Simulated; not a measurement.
Reactions of BBrH$_{4}$OSi, SMILES `BO[SiH2]Br`.

Isolated molecules relaxed with PBE0-D4/def2-TZVP; ΔE leaves out vibrations. CCSD(T)/CBS is the MP2 limit (def2-TZVPP, def2-QZVPP) plus CCSD(T) − MP2 in def2-TZVPP, frozen cores. This one scheme is used for every species. For Br, Se outer-core shells are correlated without core-valence functions, which leaves a few kJ/mol of doubt a bond. Scalar relativity is left out up to krypton. One conformer a species, not always the lowest.

(1) Order these by ΔE at CCSD(T)/CBS, lowest first. (Best estimate.)
A. `BO[SiH2]Br` + H₂S → `BO[SiH2]S` + HBr
B. `BO[SiH2]Br` + `O[SiH2]F` → `O[SiH](F)[SiH2]Br` + `BO`
C. `BO[SiH2]Br` + H₂Se → `[SeH][SiH2]Br` + `BO`
D. `BO[SiH2]Br` + `N[SiH3]` → `[SiH3]N[SiH2]Br` + `BO`
E. `BO[SiH2]Br` + `C=O` → `O=C[SiH2]Br` + `BO`

Largest T1 diagnostic: 0.015, for `C=O`.

Answers

(1) D (+0.17 eV), C (+0.26 eV), A (+0.37 eV), B (+1.03 eV), E (+1.12 eV).

Wall times of runs on species here: PBE0-D4/def2-TZVP vibrational analysis (13 runs), 2.9 s to 3 min each. They ran on 2 to 4 threads of various AMD EPYC, Arm Neoverse and Intel Xeon processors (where recorded). Some shared hosts; development build.
